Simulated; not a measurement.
All-electron atom: Es XVI in [Hg] 5f4 (the NIST ground configuration). All-electron calculation, Dirac Kohn-Sham, relativistic LDA (MacDonald-Vosko exchange, VWN5 correlation), spin-unpolarised, spherical densities, finite nucleus; open shells fill j = l - 1/2 first; Fermi nuclear charge, rms radius 5.85 fm (estimated from 0.836 A^(1/3) + 0.57 fm). Program: a radial shooting solver on a logarithmic mesh with Libxc functionals.

Radial electron density D(r) = 4 pi r^2 rho(r):

r (bohr),D(r) (e/bohr)
0.002384,86.94
0.002753,98.75
0.003154,110.2
0.003642,122.3
0.004207,133.8
0.004819,143.4
0.005566,151.7
0.006377,157.1
0.007364,159.7
0.008437,159.2
0.009744,155.6
0.01125,149.9
0.01289,144.1
0.01489,139.6
0.01706,138.9
0.0197,143.6
0.02257,153.4
0.02607,167.9
0.0301,182.7
0.03449,192.4
0.03983,194.1
0.04563,186.7
0.0527,173.1
0.06038,161.9
0.06973,159.7
0.08053,169.7
0.09226,184.3
0.1066,192.3
0.1221,183.5
0.141,158.7
0.1615,134.4
0.1865,123.7
0.2154,131.5
0.2468,142.0
0.285,138.3
0.3266,116.0
0.3771,84.19
0.4321,61.35
0.499,50.90
0.5763,48.39
0.6603,44.95
0.7625,36.76
0.8736,26.66
1.009,16.71
1.156,9.548
1.335,4.543
1.542,1.758
1.766,0.5604
2.04,0.1209
2.337,0.01983
2.699,0.001884
3.092,0.0001270

D(r) has 4 maxima, at r = 0.00766, 0.0380, 0.107, 0.259 bohr, and minima at 0.0163, 0.0665, 0.187 bohr, inside which lie 2.10, 10.78, 30.21 electrons.

Timing: the run behind this took 0.19 s of wall time on one thread (processor not recorded).
